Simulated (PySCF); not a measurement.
Identify the unknown among the candidates.

All candidates are C4H6F2O2.

* Rotational structure: rotational constants A, B, C: 3.598, 1.554, 1.378 GHz [PBE0-D3(BJ)/def2-SVP]
* Polarisability: 55.0 au [CAM-B3LYP/def2-SVPD]
* Dipole: 2.30 D [CAM-B3LYP/def2-SVPD]
* UV, first state: lowest singlet excitation: 7.67 eV (162 nm, f = 0.005) [TDDFT CAM-B3LYP/def2-SVPD]
* UV, strongest line: among the 6 lowest singlet transitions: S6 at 9.01 eV (138 nm, f = 0.061) [TDDFT CAM-B3LYP/def2-SVPD]

Electronic properties: PySCF, gas phase, density fitting. Levels stand in brackets. Isolated species at its PBE0-D3(BJ)/def2-SVP geometry (one conformer only).

Task: Which candidate is it?
A. `C[C@@]1(OC(F)F)CO1`
B. `FC[C@@H]1OC[C@H](F)O1`
C. `F[C@@H]1C[C@H](F)OCO1`

Result: B. It is `FC[C@@H]1OC[C@H](F)O1`. Numbering: `[F:1][CH2:2][C@@H:3]1[O:4][CH2:5][C@H:6]([F:7])[O:8]1`. Its formula, C4H6F2O2, gives 1 degree of unsaturation: 1 ring and 0 π bonds in the structure found. The optimised geometry has point group C1 and is an asymmetric top.

The others, at the same levels:
- `C[C@@]1(OC(F)F)CO1` fails: its computed lowest singlet excitation is 8.34 eV (149 nm, f = 0.007) (against 7.67 eV), rotational constant A is 3.791 GHz (against 3.598 GHz) and smallest rotational constant is 1.227 GHz (against 1.378 GHz).
- `F[C@@H]1C[C@H](F)OCO1` fails: its computed lowest singlet excitation is 8.11 eV (153 nm, f = 0.001) (against 7.67 eV), rotational constant A is 2.921 GHz (against 3.598 GHz) and smallest rotational constant is 1.755 GHz (against 1.378 GHz).

Each candidate is one conformer, not necessarily the lowest. The conformers computed, where there is a choice (atom-mapped SMILES and torsion angles):
- `[CH3:1][C@@:2]1([O:3][CH:4]([F:5])[F:6])[CH2:7][O:8]1`: C1–C2–O3–C4 -82°, C2–O3–C4–F5 -161°

The conformers of `FC[C@@H]1OC[C@H](F)O1` and `F[C@@H]1C[C@H](F)OCO1` aren't listed.

Wall time of the runs with 14 atoms in the input: TDDFT CAM-B3LYP/def2-SVPD (3 runs), 43 to 66 s each; PBE0-D3(BJ)/def2-SVP geometry optimisation (3 runs), 47 s to 2.1 min each. They ran on one thread of Arm Neoverse V2 (where recorded). This isn't a like-for-like benchmark. Some hosts were shared, so the times are rough.
